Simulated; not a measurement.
A structure drawn as `C[NH][Ti]([NH]C)([NH]C)[NH]C`, with this starting geometry:

Cartesian coordinates in Å:
```
C -1.900 0.916 -1.820
N -0.516 1.216 -1.577
Ti 0.032 -0.017 -0.051
N -1.249 0.148 1.557
C -1.029 1.575 2.052
N -0.122 -1.994 -0.706
C 0.717 -2.137 -1.885
N 1.948 0.313 0.474
C 2.334 -0.590 1.499
H -2.281 1.674 -2.635
H -2.502 1.107 -0.929
H -2.062 -0.086 -2.231
H -0.440 2.242 -1.223
H -0.893 -0.419 2.278
H -1.675 1.758 2.909
H -1.294 2.285 1.192
H 0.006 1.717 2.323
H -1.104 -2.143 -1.011
H 0.404 -1.386 -2.651
H 1.782 -1.862 -1.640
H 0.644 -3.111 -2.291
H 2.012 1.292 0.901
H 2.180 -1.625 1.187
H 3.358 -0.393 1.862
H 1.652 -0.480 2.413
```

Total charge 0; spin multiplicity 1.

(1) Relax it with the program at PBE-D4/def2-SVP and then PBE0-D4/def2-TZVP. Is the drawn bonding still there?

(2) Give the relaxed structure. (Estimate.)

Atoms count as bonded under 1.1 times the sum of their covalent radii (H–H under 0.85 Å, pairs among N, O and F under 1.55 Å), and a drawn bond as lost past 1.3 times.

Results:

(1) Yes, every drawn bond is still there and no new one forms.

(2) The calculation gave: 
Z-matrix (Å, degrees):
```
C
N 1 1.443
H 1 1.098 2 112.4
H 1 1.098 2 112.5 3 121.5
H 1 1.092 2 109.6 3 -119.4
Ti 2 1.896 1 133.3 3 118.5
H 2 1.014 1 111.6 3 -63.8
N 6 1.897 2 110.4 1 -101.0
N 6 1.896 2 110.3 1 18.1
N 6 1.897 2 107.8 1 138.4
C 8 1.443 6 133.2 2 -18.7
H 8 1.014 6 115.1 2 159.0
C 9 1.443 6 133.2 2 100.4
H 9 1.014 6 115.1 2 -82.1
C 10 1.443 6 133.1 2 139.6
H 10 1.014 6 115.2 2 -37.9
H 11 1.098 8 112.5 6 120.1
H 11 1.098 8 112.4 6 -118.4
H 11 1.092 8 109.6 6 1.0
H 13 1.092 9 109.6 6 0.8
H 13 1.098 9 112.5 6 119.9
H 13 1.098 9 112.4 6 -118.6
H 15 1.092 10 109.6 6 -1.0
H 15 1.098 10 112.5 6 -120.1
H 15 1.098 10 112.4 6 118.4
```
No frequency check was run.

Wall-clock times of runs on this molecule (25 atoms): PBE0-D4/def2-SVP single point, 5 s on 4 threads; PBE0-D4/def2-TZVP relaxation, 13 s on one NVIDIA H100 GPU, with 4 threads. The processor was AMD EPYC 7R13. The hosts and some GPUs were shared, so the times are rough. The program was a development build.
